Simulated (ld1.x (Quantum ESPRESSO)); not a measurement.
## Before and after: TM potential for Po (Z = 84)

```json
{"Element": "Po", "Generator": "ld1.x (Quantum ESPRESSO) 7.5", "Type": "norm-conserving Troullier–Martins (Kleinman–Bylander form)", "Functional": "revPBE", "Relativity": "scalar-relativistic", "Frozen core": "[Xe] 4f14 5d10", "Valence charge": "6", "Reference configuration": "6s2 6p3 (charge +1)", "Partial waves": "6p (bound): rc 2.45 bohr; 6s (bound): rc 1.55 bohr", "Local potential": "the s channel", "Core correction": "none"}
```

Change: fully relativistic.

Cutoffs: the cutoffs (Ry, on a coarse ladder) from which the occupation-weighted sum of valence levels, in a spherical-Bessel basis at the reference potential, stays within 10 and 1 mRy of its value at 400 Ry; they do not see the model core or the augmentation charge, which bear on the density cutoff. Errors are all-electron minus pseudo energies relative to the spin-unpolarised reference configuration.

**Question.** How do hardness, ghosts and transferability respond?

**Answer.** The potential gets neither clearly harder nor softer (50 Ry and 100 Ry → 50 Ry and 100 Ry); both files keep a bound ghost (d); of the 7 tests that both files solve, the error grows in 2 and shrinks in 3 by more than 15 % and 0.3 meV (median size 16.2 → 7.6 meV).

```tsv
quantity	base	changed
cutoff, loose	50 Ry	50 Ry
cutoff, tight	100 Ry	100 Ry
loose cutoff by channel (10 mRy a level)	p 10 Ry, s 35 Ry	p 12 Ry, s 35 Ry
bound ghosts	d	d
error for 6s2 6p4, meV [ΔE -9.15 → -9.33 eV]	+1.5	-2.6
error for 6s2 6p2, meV [ΔE 16.92 → 17.12 eV]	-16	-7.6
error for 6s2 6p1, meV [ΔE 42.32 → 42.76 eV]	-50	-28
error for 6s0 6p6, meV [ΔE 14.04 → 13.28 eV]	+77	+75
error for 6s1 6p4, meV [ΔE 12.15 → 11.86 eV]	+12	+13
error for 6s2 6p0, meV [ΔE 76.77 → 77.49 eV]	-32	+6.4
error for 6s2 6p4.3, meV [ΔE -10.52 → -10.75 eV]	+1.5	-3.1
s: phases at 2.65 bohr within 0.05 rad from the reference energy up to (Ry; the scan ends near 5)	0.9	0.9
```

 A true bound ghost makes a file unfit for plane-wave use even where its test errors are small: the radial tests pick states by their node count and pass the ghost by.

The phases are scanned on a grid, which can step over a narrow ghost, so a range of agreement may be shorter than given.

Of two timed runs behind this, the shorter took 2 s of wall time and the longer 2.4 s, on one thread (processor not recorded).
